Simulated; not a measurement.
The numbers below are computed, except where a source is named.
Q: Coulomb parameter of the 4f shell of the dysprosium ion Dy2+ in the model configuration [Xe] 4f9 6s1, as a second difference U = [E(n + 1) + E(n - 1) - 2 E(n)] / (1)^2 with all orbitals relaxed. "Bare": the charge of the atom changes with n. "Screened": the 6s shell takes up the change at fixed total charge, which measures U(4f,4f) + U(6s,6s) - 2 U(4f,6s). Level of theory: scalar-relativistic Kohn-Sham, BLYP, spin-unpolarised, spherical densities, point nucleus (a radial shooting solver on a logarithmic mesh with Libxc functionals). Estimate both.

A: U(bare) = 17.887 eV, U(screened by 6s) = 7.650 eV, against the Slater integral F0(4f,4f) = 31.384 eV with frozen orbitals.

Run times: 5 timed runs behind this took 0.15 to 0.2 s of wall time each (median 0.16 s), on one thread (processor not recorded).
